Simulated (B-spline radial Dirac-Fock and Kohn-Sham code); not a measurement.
Scattering functions of No²²⁺

System: nobelium as No²²⁺, configuration [Xe] 4f14 5d10 6s2.

Calculated with a radial finite-basis atomic code, using configuration-average Dirac-Fock orbitals. f₀ is the Fourier transform of the spherical electron density, S the Waller-Hartree incoherent function, and s = sin θ/λ.

```csv
s (Å⁻¹),f₀,S
0,80.000,0.000
0.09,79.199,0.751
0.11,78.810,1.106
0.13,78.349,1.518
0.16,77.529,2.229
0.2,76.212,3.316
0.24,74.670,4.513
0.29,72.479,6.092
0.35,69.558,8.021
0.43,65.371,10.560
0.52,60.555,13.342
0.63,54.911,16.662
0.77,48.534,20.728
0.94,42.193,25.306
1.14,36.380,30.190
1.39,30.750,35.436
1.69,25.402,40.391
2.05,20.463,45.178
2.49,16.441,50.192
3.03,13.674,55.462
3.69,11.529,60.476
4.49,9.220,64.628
5.46,6.970,68.015
```

f₀ starts at the number of electrons, 80, and has fallen to half at s ≈ 1.02 Å⁻¹. The sum of ⟨r²⟩ over the electrons is 13.56 bohr².
